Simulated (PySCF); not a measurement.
Atom-mapped SMILES (the numbers label the heavy atoms): `[NH2:1][C:2](=[O:3])[SiH2:4][O:5][SiH3:6]` (H(Xn): hydrogen on atom n).

Level of theory: shieldings: GIAO PBE0/pcSseg-1, coordinates at the GFN2-xTB level, in PySCF (no relativistic terms, single conformer, no solvent model, one averaged value for each set of equivalent atoms).

References, each an isolated molecule treated in the same way: TMS for $^{13}$C (σref 186.93) and $^{1}$H (σref 31.72) and $^{29}$Si (σref 349.16); $^{15}$N (σref 267.73) vs NH3; H2O for $^{17}$O (σref 336.08).

| atoms | nucleus | count | δ (ppm) |
| --- | --- | --- | --- |
| O5 | $^{17}$O | 1 | 6.1 |
| O3 | $^{17}$O | 1 | 489.4 |
| C2 | $^{13}$C | 1 | 182.0 |
| Si4 | $^{29}$Si | 1 | ? |
| Si6 | $^{29}$Si | 1 | ? |
| H(N1) | $^{1}$H | 2 | 5.72 |
| H(Si4) | $^{1}$H | 2 | ? |
| N1 | $^{15}$N | 1 | 131.7 |
| H(Si6) | $^{1}$H | 3 | 5.19 |

Q: Estimate the values marked ?.

A: 
- H(Si4): 4.83 ppm, hydrogen on a silicon bonded to C, O
- Si6: -40.0 ppm, silicon bonded to O, 3 H
- Si4: -53.8 ppm, silicon bonded to C, O, 2 H

OH/NH shifts are gas-phase values; hydrogen bonding in solution moves them, usually downfield. Shifts are as computed. Against solution values, carbons near 30 ppm lie about +3 ppm off and those near 130 ppm about +5 ppm. Of 1309 compounds with measured shifts, 239 miss one by over three times the rms of a fit or turn the order of signals round; such compounds aren't used in these exercises. Hydrogen bonding in solution shields acid and N–H amide carbonyl oxygens by tens of ppm. The C=O carbon of an acid or of an amide with N–H lies up to 10 ppm further downfield in solution, through hydrogen bonding that the calculation lacks. Unscaled 17O shifts of doubly bonded oxygen tend to come out too high, by tens of ppm or more. Experimental scales use liquid or dissolved standards, which lie at an offset from isolated NH3 (liquid NH3: subtract about 20 ppm) and H2O (liquid H2O: subtract about 36 ppm).

Cost: the PBE0/pcSseg-1 NMR shielding run behind this (13 atoms in its input) needed 29 s of wall time on one thread of Arm Neoverse N1, with a peak memory of 0.71 GiB. The host was shared with other jobs.
